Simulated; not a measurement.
Reactions of `F[SiH2]NC[SiH3]`.

Program: an electronic-structure code. Geometries: PBE0-D4/def2-TZVP. ΔE: electronic, gas phase. CBS: MP2 limit from def2 TZ/QZ plus the TZ coupled-cluster correction, frozen cores. This one scheme is used for every species. DFT in def2-TZVPP. Triplets are unrestricted, without spin–orbit coupling. For Ga outer-core shells are correlated without core-valence functions, which leaves a few kJ/mol of doubt a bond. Scalar relativity is left out up to krypton. Each species was taken in one conformer, which may not be the lowest.

```json
{"reaction": "`F[SiH2]NC[SiH3]` + `N=C[O][AlH2]` → `[AlH2][O]/C=N\\[SiH3]` + `CN[SiH2]F`", "r2SCAN-D4 (kJ/mol)": "-66", "CCSD(T)/CBS(def2) (kJ/mol)": "-64"}
{"reaction": "`F[SiH2]NC[SiH3]` + `OB(Cl)Cl` → `[SiH3]OB(Cl)Cl` + `CN[SiH2]F`", "r2SCAN-D4 (kJ/mol)": "-104", "CCSD(T)/CBS(def2) (kJ/mol)": "-109"}
{"reaction": "`F[SiH2]NC[SiH3]` → `CN[SiH2]F` + `[SiH2]`", "r2SCAN-D4 (kJ/mol)": "236", "CCSD(T)/CBS(def2) (kJ/mol)": "216"}
{"reaction": "`F[SiH2]NC[SiH3]` + HCl → `[SiH3]CN[SiH2]Cl` + H–F", "r2SCAN-D4 (kJ/mol)": "38", "CCSD(T)/CBS(def2) (kJ/mol)": "35"}
{"reaction": "`F[SiH2]NC[SiH3]` → `C[SiH](F)[SiH2]N`", "r2SCAN-D4 (kJ/mol)": "-71", "CCSD(T)/CBS(def2) (kJ/mol)": "-65"}
{"reaction": "`F[SiH2]NC[SiH3]` + `[BH2][GaH][CH3]` → `[BH2][GaH][CH2][SiH2]F` + `NC[SiH3]`", "r2SCAN-D4 (kJ/mol)": "41", "CCSD(T)/CBS(def2) (kJ/mol)": "45"}
{"reaction": "`F[SiH2]NC[SiH3]` + `C#CO` → `C#COC[SiH3]` + `N[SiH2]F`", "r2SCAN-D4 (kJ/mol)": "0", "CCSD(T)/CBS(def2) (kJ/mol)": "2"}
{"reaction": "`F[SiH2]NC[SiH3]` + `C#CS` → `C#CS[SiH3]` + `CN[SiH2]F`", "r2SCAN-D4 (kJ/mol)": "-81", "CCSD(T)/CBS(def2) (kJ/mol)": "-80"}
{"reaction": "`F[SiH2]NC[SiH3]` → `[CH2]` (triplet) + `F[SiH2]N[SiH3]`", "r2SCAN-D4 (kJ/mol)": "304", "CCSD(T)/CBS(def2) (kJ/mol)": "323"}
{"reaction": "`F[SiH2]NC[SiH3]` + `CBN[SiH3]` → `CBN([SiH3])[SiH3]` + `CN[SiH2]F`", "r2SCAN-D4 (kJ/mol)": "-54", "CCSD(T)/CBS(def2) (kJ/mol)": "-59"}
```

Largest T1 diagnostic: 0.015, for `N=C[O][AlH2]`.

Wall times of runs on species here (2 to 15 atoms): PBE0-D4/def2-TZVPP single point (23 runs), 0.15 to 9.5 s each on 2 to 4 threads, plus one NVIDIA H100 GPU for one of the runs; PBE0-D4/def2-TZVP vibrational analysis (19 runs), 0.9 s to 3.5 min each on 2 to 4 threads, plus one NVIDIA H100 GPU for 2 of the runs. They ran on various AMD EPYC, Arm Neoverse and Intel Xeon processors (where recorded). Some hosts and some GPUs were shared, so the times are rough. The program was a development build.
